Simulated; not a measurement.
Two structures of CH$_{8}$N$_{2}$Si, closed shell, reached by relaxing down either side of one saddle point (PBE0-D4/def2-TZVP). Energies are electronic, without zero-point energy. Computed with an electronic-structure code (basis: def2-TZVPP and def2-QZVPP); correlated methods freeze the cores. Extrapolation: Hartree–Fock as exp(−7.88 √X), correlation as X^−2.97. First:

```
12
angstrom
Si -0.2555 0.4195 0.3660
H -0.7734 -3.2722 -1.3656
C 1.2319 0.0354 -0.6603
H 1.0946 -0.9381 -1.1311
N -0.0593 1.9270 1.1072
N -1.4572 -0.6153 0.4384
H 2.1371 0.0076 -0.0488
H 1.3783 0.7873 -1.4397
H -0.7489 2.3372 1.7136
H 0.7564 2.5036 0.9873
H -2.3058 -0.4940 0.9689
H -0.9982 -2.6982 -0.9357
```

Second:

```xyz
12
angstrom
Si -0.0645 0.5700 0.1072
H 0.4388 -3.1864 -0.8291
C 1.2265 0.4610 -0.9812
H 0.7571 -2.5107 -0.7663
N -0.1639 1.6138 1.4348
N -1.4755 -0.3605 0.0687
H 2.1906 0.9057 -0.7695
H 1.1248 -0.0354 -1.9379
H -0.5906 1.3413 2.3039
H 0.4634 2.3935 1.5322
H -2.3770 0.0071 0.3202
H -1.5298 -1.1995 -0.4828
```

(1) Which bonds change from the first to the second?

(2) Give the saddle point's structure and its height above each. (To be estimated.)

The search had been set up for a 1,2-elimination (forming H2–H4, breaking Si1–H2, C3–H4); from that guess it ended on this step instead.

T1 diagnostic: at most 0.019.

Results:

(1) CH₆N₂Si ([CH3][Si]([NH])[NH2]) + H₂ → CH₆N₂Si ([CH2][Si]([NH2])[NH2]) + H₂; bonds formed: H2–H4, N6–H12; bonds broken: H2–H12, C3–H4.

(2) Computed: 47.62 kcal/mol above the first and 40.26 kcal/mol above the second (CCSD(T) at an estimated basis limit (MP2 extrapolated from triple and quadruple zeta, plus CCSD(T) − MP2 in triple zeta)).
Si1  (-0.187, 0.532, 0.098)
H2  (0.002, -2.268, -0.724)
C3  (1.145, -0.076, -0.905)
H4  (0.728, -1.310, -0.799)
N5  (-0.056, 1.574, 1.412)
N6  (-1.439, -0.509, -0.082)
H7  (2.172, 0.109, -0.595)
H8  (1.009, 0.094, -1.973)
H9  (-0.733, 1.629, 2.155)
H10  (0.673, 2.266, 1.479)
H11  (-2.348, -0.554, 0.344)
H12  (-0.967, -1.487, -0.411)
(Å)

Labels in which every atom is bracketed show which atoms are joined, not bond orders.

For scale, one of the runs: CCSD(T)/def2-TZVPP, 247 basis functions, launched by `dft run in.yaml --threads 4 --pin off --events-out ev --progress --plain --max-ram 9574MiB`. Time: 120 s of wall clock on 4 CPU threads of an Arm Neoverse V1; the host was shared. Peak host memory: 5.1 GiB.
